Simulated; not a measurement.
Strength of the C–Si bond: CH9NSi2 → Si2NH6 + CH3

Species: CH9NSi2 `C[SiH2]N[SiH3]`, singlet; Si2NH6 `[SiH2]N[SiH3]`, doublet; CH3 (methyl radical) `[CH3]`, doublet. 

Shapes, held fixed at every level: PBE0-D4/def2-TZVP. Flexible molecules stand in one conformer, not always the lowest. Programs: an electronic-structure code. Electronic energies: no zero-point or thermal term.

| level | kind | ΔE (kJ/mol) | less CCSD(T)/CBS estimate | core time (sum over the molecules) |
| --- | --- | --- | --- | --- |
| PBE-D4/def2-TZVPP | GGA | +377.7 | -18.0 | 18 s |
| r2SCAN0-D4/def2-TZVPP | global hybrid | +364.5 | -31.2 | 36 s |
| wB97X-V/def2-TZVPP | range-separated hybrid | +397.7 | +2.0 | 56 s |
| B2PLYP/def2-TZVPP | double hybrid | +376.6 | -19.1 | 36 s |
| MP2/def2-TZVPP | perturbation theory | +398.7 | +3.0 | – |
| CCSD(T)/def2-SVP | coupled cluster or CI | +372.3 | -23.4 | 25 s |
| CCSD(T)/CBS estimate | coupled cluster or CI | +395.7 | 0.0 | 21 min |

The highest level, CCSD(T)/CBS estimate, gives ΔE = +395.7 kJ/mol; the levels span +364.5 to +398.7. The column of differences is taken from that level and isn't an error. No measured value is set beside it here. Open shells run unrestricted unless RO is named. The CBS estimate extrapolates MP2 from def2-TZVPP and def2-QZVPP and adds CCSD(T) − MP2 in the triple-zeta set, cores frozen. Core time is wall time times threads, on shared x86 and Arm servers, and rough.

Timing: 20 of the runs behind this (inputs of 4 to 13 atoms) took 0.4 s to 4.3 min of wall time each (median 3.1 s), on 2 to 4 threads of Intel Xeon Platinum 8488C (where recorded). Some hosts were shared with other jobs. The program was a development build.
